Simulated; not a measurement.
Consider the redistribution: `S[SiH](Cl)CCl` + `[NH2][AlH][CH2][SiH3]` → `N[SiH](S)Cl` + `[SiH3][CH2][AlH][CH2]Cl`.

Calculated with an electronic-structure code (gas phase, PBE0-D4/def2-TZVP geometries, no zero-point term in ΔE). CBS: MP2 limit from def2 TZ/QZ plus the TZ coupled-cluster correction, frozen cores. DFT in def2-TZVPP. B3LYP here is the variant with VWN-RPA as its local correlation; programs differ in this. One conformer a species, not always the lowest. Close contacts that the SMILES don't draw, and that count in the energies: Cl···Al 2.48 Å in `[SiH3][CH2][AlH][CH2]Cl`.

Question: Is it downhill or uphill in electronic energy at CCSD(T)/CBS, and by how much? (An estimate is asked.)

Answer: The calculation gave: Uphill: ΔE = +0.23 eV.

Question: What do these levels give: PBE-D4, B3LYP-D4, ωB97X-V, ωB97M-V, B2PLYP, PBE, PBE0, HF/def2-TZVPP, CCSD/def2-TZVPP, CCSD(T)/def2-TZVPP, HF/def2-QZVPP, MP2/CBS(def2)? (An estimate is asked.)

Answer: the program gave: PBE-D4 0.20, B3LYP-D4 0.24, ωB97X-V 0.22, ωB97M-V 0.20, B2PLYP 0.23, PBE 0.19, PBE0 0.19, HF/def2-TZVPP 0.22, CCSD/def2-TZVPP 0.24, CCSD(T)/def2-TZVPP 0.23, HF/def2-QZVPP 0.22, MP2/CBS(def2) 0.25 eV.

Largest T1 diagnostic among the species: 0.011.

Wall times of runs on species here (8 to 13 atoms): PBE-D4/def2-TZVPP single point (4 runs), 1.3 to 3.1 s each; PBE0-D4/def2-TZVP vibrational analysis (3 runs), 2 to 2.5 min each. They ran on 2 to 4 threads of various AMD EPYC and Arm Neoverse processors (where recorded). Some hosts were shared, so the times are rough. The program was a development build.
